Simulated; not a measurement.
# C5H8O2 (ethyl acrylate): the vertical energy of the triplet above the singlet from total energies

The species is C5H8O2 (15 atoms), meant as a singlet with charge 0. As SMILES, `C=CC(=O)OCC`. The shape is that of a PBE0-D4/def2-TZVP optimisation. This is one conformer, not always the lowest.

Both states at this one shape; open shells run unrestricted unless said. 1 Eh = 27.2114 eV.

```tsv
level	program	singlet C5H8O2 (Eh)	triplet C5H8O2 (Eh)
HF/3-21G	unnamed code	-341.802326	-341.685726
r2SCAN/6-31G* (spherical functions)	unnamed code	-345.578384	-345.440458
```

Problem. Work out the vertical gap, second state less first, at each level.

Solution. 
1. HF/3-21G: -341.685726 − (-341.802326) = 0.116600 Eh = 3.17 eV.
2. r2SCAN/6-31G* (spherical functions): -345.440458 − (-345.578384) = 0.137926 Eh = 3.75 eV.

No measured value is set beside it here; the levels span 3.17 to 3.75 eV. Hartree–Fock favours the state with fewer electron pairs, since it lacks pair correlation. The reference of the second state is spin-contaminated at HF/3-21G (⟨S²⟩ = 2.09).

Run times: 4 timed runs behind this (inputs of 15 atoms) took 1.3 to 28 s of wall time each, on one thread of Intel Xeon 6975P-C (Granite Rapids). The hosts were shared, and the program was a development build.
